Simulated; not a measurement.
Ne+, configuration 1s1.5 2s2 2p5.5 (fractional occupations, a model configuration).

Calculated with a radial shooting solver on a logarithmic mesh with Libxc functionals: non-relativistic Kohn-Sham, LDA (Slater exchange, Perdew-Wang correlation), spin-polarised, spherical densities, point nucleus; open shells are filled with parallel spins first.

Energy parts (eV):
total: -3052.438
kinetic: 3040.352
electron-nucleus: -7316.835
Hartree: 1504.142
exchange-correlation: -280.097

Orbitals (lengths in bohr, moments of r in powers of bohr; r(max) is where P^2 peaks; r(90%) holds 90 % of the orbital's charge):
1s up: occ. 1; eigenvalue (eV) -893.6519; r(90%) 0.279; r(max) 0.1020; <r^4> 0.002775; <r^2> 0.03276
1s down: occ. 0.5; eigenvalue (eV) -876.4379; r(90%) 0.281; r(max) 0.1026; <r^4> 0.002865; <r^2> 0.03326
2s up: occ. 1; eigenvalue (eV) -58.0653; r(90%) 1.35; r(max) 0.6545; <r^4> 1.435; <r^2> 0.8593
2s down: occ. 1; eigenvalue (eV) -56.3326; r(90%) 1.37; r(max) 0.6614; <r^4> 1.517; <r^2> 0.8821
2p up: occ. 3; eigenvalue (eV) -35.5414; r(90%) 1.43; r(max) 0.5658; <r^4> 1.962; <r^2> 0.8976
2p down: occ. 2.5; eigenvalue (eV) -33.8960; r(90%) 1.47; r(max) 0.5754; <r^4> 2.159; <r^2> 0.9394
3s up: occ. 0; eigenvalue (eV) -6.7476; r(90%) 5.27; r(max) 2.824; <r^4> 326.9; <r^2> 13.80
3s down: occ. 0; eigenvalue (eV) -6.6429; r(90%) 5.33; r(max) 2.861; <r^4> 342.5; <r^2> 14.13
3p up: occ. 0; eigenvalue (eV) -3.9122; r(90%) 7.19; r(max) 3.642; <r^4> 1120; <r^2> 24.88
3p down: occ. 0; eigenvalue (eV) -3.8529; r(90%) 7.30; r(max) 3.706; <r^4> 1185; <r^2> 25.63

The highest occupied level is 2p down at -33.896 eV. Summed over all electrons, <r^2> = 6.832 bohr^2, which gives a Langevin (diamagnetic) susceptibility term of -5.41 x 10^-6 cm^3/mol. Virial ratio -V/T = 2.00398. Spin moment in Bohr magnetons: 1. The density falls to 0.001 e/bohr^3 at r = 2.58 bohr.

Cost: the calculation behind this took 0.08 s of wall time on one thread (processor not recorded).
